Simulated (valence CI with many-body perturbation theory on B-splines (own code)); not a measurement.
## Hyperfine factors and g values of Fr²²⁺

Computed by configuration interaction combined with many-body perturbation theory (CI+MBPT): five valence electrons over a frozen Dirac-Fock core [Kr] 4d10 4f14, radial functions for each j: 11 s, 11 p, 10 d, 8 f, 5 g, 2 h, with the one-electron correlation potential Σ1, the two-electron term Σ2, the three-electron term Σ3, Breit, model QED; selected CI, second order for the rest, scaled by the run's own slope (own B-spline code, finite nucleus).

No measured spectrum was set against this ion. As an estimate, levels hold to about 250 cm⁻¹ or 0.2 % of their energy and the worst to 1 %, as in measured heavy ions of charge 2 to 7; those with d or f electrons hold less well. The list stops below the first excitations out of the core.

A/g_I is the dipole constant over the nuclear g factor μ/I (μ in nuclear magnetons, uniformly magnetised nucleus), B/Q the quadrupole constant per barn. Both hold the static response of the core; the bare values leave it out. Large factors of s and p1/2 electrons are usually good to 5 to 10 %; those of open d and f shells near neutrality can be off by tens of per cent, and small factors of p3/2, d and f electrons come from cancelling terms and can be off by a factor of two or in sign, in half-filled shells by more. B is blank for J = 1/2, where it vanishes, and for nearly pure S terms. Energies count from the lowest level.

Levels are named by their leading jj configuration (3d3/2^4 stands for four electrons in 3d with j = 3/2), which in mixed levels can hold well under half, so a name can repeat and another be missing.

```tsv
Level	E (eV)	g	A/g_I (MHz)	A/g_I bare	B/Q (MHz/b)	B/Q bare
(5s^2 5p1/2^2 5p3/2) J=3/2	0.000	1.372	20100	18100	41800	39300
(5s^2 5p1/2 5p3/2^2) J=3/2	42.107	1.456	-26200	-26200	6730	6370
(5s^2 5p1/2 5p3/2^2) J=5/2	45.041	1.198	68500	64800	-124	-99.5
(5s^2 5p1/2 5p3/2^2) J=1/2	48.759	0.663	258000	248000		
(5s^2 5p1/2^2 5d3/2) J=3/2	87.335	0.800	5700	5380	4510	3680
(5s^2 5p3/2^3) J=3/2	91.448	1.303	21600	19800	-48800	-45900
(5s 5p1/2^2 5p3/2^2) J=5/2	94.929	1.397	107000	101000	1830	1390
```

Timing: the calculation behind this took 2.2 min on one thread of Arm Neoverse V1. The host was shared, so the time is rough.
